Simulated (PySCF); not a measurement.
## Two-component Hartree-Fock for Mt⁹⁵⁺ (meitnerium, charge +95)

Start: [Ne] 3s2 3p2; 3p1/2 filled at m_j = -1/2, +1/2. Calculated with PySCF 2.14 in an uncontracted even-tempered set (17 s from 46 bohr⁻², ratio 2.4; 15 p from 60 bohr⁻², ratio 2.4; 4 d from 200 bohr⁻², ratio 2.6; 4 f from 290 bohr⁻², ratio 2.6): generalised Hartree-Fock with the X2C-1e Hamiltonian and a Gaussian nucleus; one run each with spin-orbit coupling (SO) switched off, then screened by Boettger's factors.

| spinor shell | electrons | ε, spin-free (eV) | ε, screened SO (eV) | weight of nominal j (screened SO) | rms radius, screened SO (bohr) |
| --- | --- | --- | --- | --- | --- |
| 1s1/2 | 2 | -189125.0 | -188818.9 | 1.000 | 0.0114 |
| 2s1/2 | 2 | -46034.9 | -45921.3 | 1.000 | 0.0462 |
| 2p1/2 | 2 | -37730.6 | -44987.2 | 1.000 | 0.0379 |
| 3s1/2 | 2 | -18305.8 | -18267.2 | 1.000 | 0.114 |
| 3p1/2 | 2 | -16000.6 | -17942.6 | 1.000 | 0.106 |

Task: Where does 2p3/2 lie, and what is the 2p spin-orbit splitting (screened SO)?

Result: At -35508.6 eV, 9478.6 eV above 2p1/2.

```
   quantity     spin-free   screened SO
E (hartree)  -29787.32578  -30158.93666
        M_J             0             0
       ⟨J²⟩         2.000         0.000
       ⟨L²⟩         2.000         1.432
       ⟨S²⟩         2.000         1.432
```

Breit and QED terms are absent; they matter most for the inner s and p1/2 levels.

Densities and radii are taken from the X2C orbitals without a picture-change correction, which distorts them close to the nucleus.

Without spin-orbit coupling the j labels of p, d and f shells carry no meaning; the spin-free column gives the mean over the occupied spinors of each nl shell.

Of two timed runs behind this, the shorter needed 4.2 s of wall time and the longer 7.4 s, on one thread of AMD EPYC 7R13. The hosts were shared with other jobs, which can slow a run. Work shared with other runs, such as the integrals, isn't counted.
